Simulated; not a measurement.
One start relaxed at several levels (unnamed code in def2-TZVP; correlated levels with the program's default frozen cores; the program runs unrestricted): [BeCl]+, multiplicity 3.

```xyz
2

Be    -0.4836    -0.4899    -0.4750
Cl     0.4836     0.4899     0.4750
```
Charge +1, spin multiplicity 3.

MP2 started from a stationary point reached with r2SCANh/def2-TZVP; CCSD(T) started from a stationary point reached with r2SCANh/def2-TZVP. Bonds are judged by distance (1.2 times the sum of covalent radii, 1.32 for bridging hydrogen, 1.5 where pieces are held stiffly; atoms across a flat four-ring of two O, N, S or halogen bridges, and doubly bridged s-block atoms, are not joined).

The multiplicity alone is fixed; the levels may sit in different spatial states.

```json
[
 {"level": "r2SCANh", "first stationary point": "minimum", "lowering from it (kcal/mol)": "0.0", "final structure": "same bonds", "point group": "C∞v", "Be–Cl bonds (Å)": "2.151", "lowest mode (cm⁻¹)": "409", "rough cost (core-s, shared machine)": "30"},
 {"level": "CAM-B3LYP", "first stationary point": "minimum", "lowering from it (kcal/mol)": "0.0", "final structure": "same bonds", "point group": "C∞v", "Be–Cl bonds (Å)": "2.141", "lowest mode (cm⁻¹)": "411", "rough cost (core-s, shared machine)": "30"},
 {"level": "MP2", "first stationary point": "minimum", "lowering from it (kcal/mol)": "0.0", "final structure": "same bonds", "point group": "C∞v", "Be–Cl bonds (Å)": "2.150", "lowest mode (cm⁻¹)": "415", "rough cost (core-s, shared machine)": "20 (from a pre-relaxed start)"},
 {"level": "CCSD(T)", "first stationary point": "minimum", "lowering from it (kcal/mol)": "0.0", "final structure": "same bonds", "point group": "C∞v", "Be–Cl bonds (Å)": "2.148", "lowest mode (cm⁻¹)": "421", "rough cost (core-s, shared machine)": "200 (from a pre-relaxed start)"}
]
```

r2SCANh: At this level the state lies 75.4 kcal/mol above the end found at multiplicity 1.
r2SCANh: At the end point <S²> = 2.01.
CAM-B3LYP: At this level the state lies 74.9 kcal/mol above the end found at multiplicity 1.
CAM-B3LYP: At the end point <S²> = 2.00.
MP2: At this level the state lies 76.9 kcal/mol above the end found at multiplicity 1.
MP2, CCSD(T): At the end point <S²> of the reference = 2.01.
MP2, CCSD(T): Frozen core orbitals: 5, fewer than the noble-gas cores hold.
CCSD(T): At this level the state lies 73.8 kcal/mol above the end found at multiplicity 1.
